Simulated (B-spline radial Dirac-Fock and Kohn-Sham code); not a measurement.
**Radiative decay of the 2p1/2 hole in Cm³⁺**

System: curium as Cm³⁺, configuration 1s2 2s2 2p6 3s2 3p6 3d10 4s2 4p6 4d10 4f14 5s2 5p6 5d10 5f7 6s2 6p6.

Input file task.json (cfg lists n, l and occupation; rrms is the nuclear radius in fm):

```json
{"items": [{
  "Z": 96,
  "q": 3,
  "cfg": [[1, 0, 2], [2, 0, 2], [2, 1, 6], [3, 0, 2], [3, 1, 6], [3, 2, 10], [4, 0, 2], [4, 1, 6], [4, 2, 10], [4, 3, 14], [5, 0, 2], [5, 1, 6], [5, 2, 10], [5, 3, 7], [6, 0, 2], [6, 1, 6]],
  "A": 247,
  "rrms": 5.8153,
  "do": ["binding", "quiet", "decay"],
  "holes": ["K", "L1", "L2", "L3", "M1", "M2", "M3", "M4", "M5", "N1", "N2", "N3", "N4", "N5", "N6", "N7"]
}]}
```

Run with: `python xray_run.py task.json out`

Calculated with a radial B-spline solver, using one-electron (LDA, Dirac) transition rates at Dirac-Fock energies.

```
       line  multipole  energy (eV)  width (meV)  share (%)
 Lη (L2-M1)         E1      17306.8          111       2.11
      L2-M3         E2      18805.4         6.13      0.117
Lβ1 (L2-M4)         E1      19425.2         3960       75.5
Lγ5 (L2-N1)         E1      21960.7         30.7      0.586
      L2-N3         E2      22438.8         1.91     0.0365
Lγ1 (L2-N4)         E1      22727.9          923       17.6
      L2-N6         E2      23163.9         6.48      0.124
      L2-O1         E1      23262.8         8.32      0.159
Lγ6 (L2-O4)         E1      23523.0          194       3.70
      L2-P1         E1      23597.7         1.75     0.0334
```

The listed lines hold 100.0 % of the radiative rate. The radiative width is 5.24 eV in the length form and 5.38 eV in the velocity form; the two differ because the transition energies are not eigenvalue differences of the potential that gave the orbitals.
